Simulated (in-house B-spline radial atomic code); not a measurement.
Radial electron density of the americium ion Am³²⁺, [Kr] 4d10 4f14 5s2 5p1. Method: Dirac-Kohn-Sham CAM-B3LYP, spherical fractional occupations, Fermi nucleus of rms radius 5.9048 fm. Calculated with an all-electron radial atomic-structure program (B-spline basis).

Caution: exact exchange at fractional occupations of open shells leaves self-interaction of up to several eV.

Columns: r (bohr), 4πr²n(r) (electrons per bohr), bar.

```
0.000256    4.111 #
0.000312    5.518 #
0.000381    7.375 ##
0.000464    9.757 ##
0.000565    12.82 ###
0.000688    16.75 ####
0.000838    21.74 #####
 0.00102    27.99 #######
 0.00124    35.67 #########
 0.00151    45.11 ###########
 0.00185    56.75 ##############
 0.00225    69.81 #################
 0.00274    84.55 ####################
 0.00334    100.4 ########################
 0.00406    116.1 ############################
 0.00495    130.8 ###############################
 0.00603    142.3 ##################################
 0.00735    148.9 ####################################
 0.00895    149.6 ####################################
  0.0109    144.7 ###################################
  0.0133    136.8 #################################
  0.0162    130.9 ###############################
  0.0197    132.6 ################################
   0.024    144.9 ###################################
  0.0292    164.4 #######################################
  0.0356    181.1 ############################################
  0.0434    183.1 ############################################
  0.0529    168.3 ########################################
  0.0644    151.1 ####################################
  0.0785      151 ####################################
  0.0956    169.2 #########################################
   0.116    179.3 ###########################################
   0.142    157.9 ######################################
   0.173      123 ##############################
    0.21      112 ###########################
   0.256    124.2 ##############################
   0.312    121.6 #############################
    0.38    88.54 #####################
   0.463    48.69 ############
   0.565    22.54 #####
   0.688     9.36 ##
   0.838    2.919 #
    1.02   0.5481 
    1.24  0.05333 
    1.51 0.002204 
    1.84 3.08e-05 
    2.25 1.319e-07
```

On this grid the curve has 4 maxima, near 0.00895, 0.0434, 0.116, 0.256 bohr.

The 5p3/2 radial function P(r) = rR(r), positive near the nucleus, with its small component Q(r) (sign convention: Q ≈ (P' + κP/r)/2c):

```
r (bohr)          P           Q
0.000688   0.002045  -0.0003674
 0.00102   0.004212  -0.0007567
 0.00151   0.008584   -0.001545
 0.00225    0.01749   -0.003158
 0.00334    0.03479   -0.006312
 0.00495    0.06719    -0.01229
 0.00735     0.1251    -0.02316
  0.0109     0.2185    -0.04138
  0.0162     0.3475    -0.06856
   0.024     0.4685     -0.1003
  0.0356      0.464     -0.1211
  0.0529     0.1635     -0.1022
  0.0785     -0.404    -0.02759
   0.116    -0.6606     0.05584
   0.173    0.08366     0.05691
   0.256     0.9473    -0.01983
    0.38    0.09143    -0.04327
   0.565     -1.434    0.006277
   0.838     -1.096     0.02146
    1.24    -0.1991    0.004895
    1.84  -0.005786   0.0001601
```

Cost: the run behind this took 6 s on one thread (processor not recorded).
